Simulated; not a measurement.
Ionisation ladder of rhenium, from Re66+ to Re74+. Each ion is in the ground configuration listed by NIST, and IE = E(next ion) - E(this ion), with E = 0 for the bare nucleus. Calculated with a radial shooting solver on a logarithmic mesh with Libxc functionals: Dirac Kohn-Sham, relativistic LDA (MacDonald-Vosko exchange, VWN5 correlation), spin-unpolarised, spherical densities, finite nucleus; open shells fill j = l - 1/2 first; Fermi nuclear charge, rms radius 5.3698 fm.

species  configuration  IE, Delta-SCF (eV)  -e(HOMO) (eV)   HOMO  <r> HOMO (bohr)  IE, NIST (eV)    kind  error (eV)
Re66+     [He] 2s2 2p5             16411.9        16240.1  2p3/2           0.0688          16410  theory        +1.9
Re67+     [He] 2s2 2p4             16756.7        16584.0  2p3/2           0.0684          16780  theory       -23.3
Re68+     [He] 2s2 2p3             17102.7        16929.5  2p3/2           0.0680          17120  theory       -17.3
Re69+     [He] 2s2 2p2             19026.3        18830.4  2p1/2           0.0602          19000  theory       +26.3
Re70+     [He] 2s2 2p1             19417.7        19222.2  2p1/2           0.0598          19420  theory        -2.3
Re71+         [He] 2s2             19960.2        19804.6  2s1/2           0.0726          19950  theory       +10.2
Re72+         [He] 2s1               20256          20114  2s1/2           0.0723        20297.4  theory       -41.0
Re73+             [He]               81574          80863  1s1/2           0.0180        81556.6  theory       +17.3
Re74+              1s1               82941          82280  1s1/2           0.0179        83162.4  theory      -221.2

Reference values: NIST Atomic Spectra Database (exp. = measured, semi-emp. = semi-empirical, theory = theoretical value adopted there). The ionisation energy per charge of the ion left behind rises most, in proportion, at Re73+ ([He]), from 277.48 to 1102.3 eV. Spin polarisation and multiplet splitting are left out, so open shells lie too high by an amount that depends on their filling.

Beside tabulated values, note that spin-unpolarised runs miss the spin-polarisation part of the exchange energy of open shells.

Timing: 9 timed runs behind this needed 0.02 to 0.05 s of wall time each (median 0.04 s), on one thread (processor not recorded).
